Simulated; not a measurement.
Values are calculated unless marked as measured or tabulated.
Bk82+, configuration [Ne] 3s2 3p3 (the NIST ground configuration).

Level of theory: scalar-relativistic Kohn-Sham, exchange-only LDA, spin-polarised, spherical densities, point nucleus; open shells are filled with parallel spins first (spin-orbit coupling, left out, can overturn this in heavy ions) (a radial shooting solver on a logarithmic mesh with Libxc functionals).

Energy parts (eV):
| part | energy |
|---|---|
| total | -621741.42 |
| kinetic | 794357.68 |
| electron-nucleus | -1456376.31 |
| Hartree | 46138.27 |
| exchange | -5861.06 |

Orbitals (lengths in bohr, moments of r in powers of bohr; r(max) is where P^2 peaks):
orbital  occ.  eigenvalue (eV)      <r>    r(max)
1s up       1        -140257.5  0.01257  0.007340
1s down     1        -140239.6  0.01257  0.007339
2s up       1        -32925.90  0.05232   0.04418
2s down     1        -32910.72  0.05231   0.04418
2p up       3        -28237.58  0.04939   0.03831
2p down     3        -28218.79  0.04938   0.03832
3s up       1        -13186.44   0.1282    0.1212
3s down     1        -13136.40   0.1282    0.1212
3p up       3        -11843.69   0.1307    0.1236
3p down     0        -11793.98   0.1308    0.1236

The highest occupied level is 3p up at -11843.7 eV. For comparison, the ionisation energy in NIST's Atomic Spectra Database is 11550 eV (theoretical). In exact Kohn-Sham theory the highest level is minus the ionisation energy, but local and semilocal functionals leave it too shallow, through self-interaction and a potential that decays too fast; potentials with the right tail come closer. Spin moment in Bohr magnetons: 3. Summed over all electrons, <r^2> = 0.1219 bohr^2, which gives a Langevin (diamagnetic) susceptibility term of -0.0965 x 10^-6 cm^3/mol.

Cost: the calculation behind this took 0.11 s of wall time on one thread (processor not recorded).
